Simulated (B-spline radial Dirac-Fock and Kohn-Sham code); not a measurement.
# Scattering functions of Pa¹⁶⁺

System: protactinium as Pa¹⁶⁺, [Xe] 4f14 5d7.

Method: Dirac-Fock orbitals of the configuration average with a finite nucleus. Computed with a radial B-spline solver. f₀ is the Fourier transform of the spherical electron density, S the Waller-Hartree incoherent function, and s = sin θ/λ. The electron scattering factor follows from the Mott-Bethe formula f_e = 0.023934 Å⁻¹·(Z − f₀)/s².

| s (Å⁻¹) | f₀ | S | f_e (Å) |
| --- | --- | --- | --- |
| 0 | 75.000 | 0.000 | – |
| 0.05 | 74.718 | 0.238 | 155.878 |
| 0.1 | 73.885 | 0.931 | 40.963 |
| 0.15 | 72.541 | 2.015 | 19.636 |
| 0.2 | 70.746 | 3.400 | 12.119 |
| 0.25 | 68.578 | 4.989 | 8.586 |
| 0.3 | 66.125 | 6.693 | 6.615 |
| 0.35 | 63.477 | 8.441 | 5.377 |
| 0.4 | 60.721 | 10.186 | 4.529 |
| 0.45 | 57.935 | 11.903 | 3.908 |
| 0.5 | 55.185 | 13.585 | 3.429 |
| 0.6 | 49.984 | 16.839 | 2.727 |
| 0.7 | 45.360 | 19.953 | 2.229 |
| 0.8 | 41.361 | 22.900 | 1.856 |
| 0.9 | 37.920 | 25.631 | 1.568 |
| 1 | 34.925 | 28.112 | 1.342 |
| 1.1 | 32.268 | 30.344 | 1.162 |
| 1.2 | 29.869 | 32.360 | 1.016 |
| 1.4 | 25.680 | 35.918 | 0.798 |
| 1.6 | 22.223 | 39.072 | 0.643 |
| 1.8 | 19.482 | 41.961 | 0.528 |
| 2 | 17.399 | 44.635 | 0.440 |
| 2.5 | 14.177 | 50.454 | 0.294 |
| 3 | 12.135 | 54.952 | 0.210 |
| 3.5 | 10.298 | 58.254 | 0.158 |
| 4 | 8.616 | 60.727 | 0.123 |
| 5 | 6.236 | 64.273 | 0.081 |
| 6 | 5.056 | 66.739 | 0.057 |

f₀ starts at the number of electrons, 75, and has fallen to half at s ≈ 0.91 Å⁻¹. The sum of ⟨r²⟩ over the electrons is 15.37 bohr². For an ion f_e diverges as s goes to zero, because of the net charge.
